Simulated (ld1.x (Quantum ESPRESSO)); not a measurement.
## Cr: ultrasoft pseudisation with PBEsol, scalar-relativistic reference atom.

```json
{"Element": "chromium (Cr)", "Generator": "ld1.x (Quantum ESPRESSO) 7.5", "Type": "ultrasoft", "Functional": "PBEsol", "Relativity": "scalar-relativistic", "Frozen core": "[Ne]", "Valence charge": "14", "Reference configuration": "3s2 3p6 3d5 4s0.75 4p0.25", "Partial waves": "3s (bound): rcut 1.30, rcutus 1.50 bohr; 4s (bound): rcut 1.30, rcutus 1.50 bohr; 3p (bound): rcut 1.35, rcutus 1.55 bohr; 4p (bound): rcut 1.35, rcutus 1.55 bohr; 3d (bound): rcut 1.15, rcutus 1.35 bohr; 3d channel at 0.3 Ry: rcut 1.15, rcutus 1.35 bohr; 4f channel at 0.4 Ry: rcut 1.05, rcutus 1.45 bohr; 4f channel at 1.9 Ry: rcut 1.05, rcutus 1.45 bohr", "Local potential": "all-electron potential smoothed inside 1.15 bohr (lloc = -1)", "Core correction": "Bessel-smoothed model core inside 0.95 bohr", "Augmentation charge": "built from norm-conserving waves at rcut, not smoothed further"}
```

All-electron outer shells of the reference configuration (PBEsol, scalar-relativistic, ld1.x):

```json
{"shell": "2s", "level (eV)": "-666.68", "outermost node (bohr)": "0.09", "outermost maximum (bohr)": "0.24"}
{"shell": "2p", "level (eV)": "-560.63", "outermost node (bohr)": "–", "outermost maximum (bohr)": "0.20"}
{"shell": "3s", "level (eV)": "-74.14", "outermost node (bohr)": "0.36", "outermost maximum (bohr)": "0.78"}
{"shell": "3p", "level (eV)": "-45.71", "outermost node (bohr)": "0.33", "outermost maximum (bohr)": "0.80"}
{"shell": "4s", "level (eV)": "-4.27", "outermost node (bohr)": "1.12", "outermost maximum (bohr)": "2.74"}
{"shell": "3d", "level (eV)": "-3.29", "outermost node (bohr)": "–", "outermost maximum (bohr)": "0.84"}
{"shell": "4p", "level (eV)": "-1.17", "outermost node (bohr)": "1.25", "outermost maximum (bohr)": "3.85"}
```

What the tests gave:

```
Configuration tests                       : test run stopped at test 6 of 7 (negative norm?)
Lowest eigenvalue of the overlap operator : -1.12 (p channel); it is negative, so in a basis up to 400 Ry S is not positive definite and the file is unfit for use
```

A Bessel basis up to 400 Ry misses an occupied level by 2.43 Ry, so cutoffs and ghosts were not judged. Its overlap operator is not positive definite in a basis up to 400 Ry (lowest eigenvalue p -1.12), so the file is unfit for use: the generalised eigenproblem breaks down once the basis is large enough, and its test numbers describe a broken file. The potential misses its own reference levels by up to 1.4 eV, so it is not fit for use.

Generation and tests took about 3.9 s on one core of a shared server CPU.
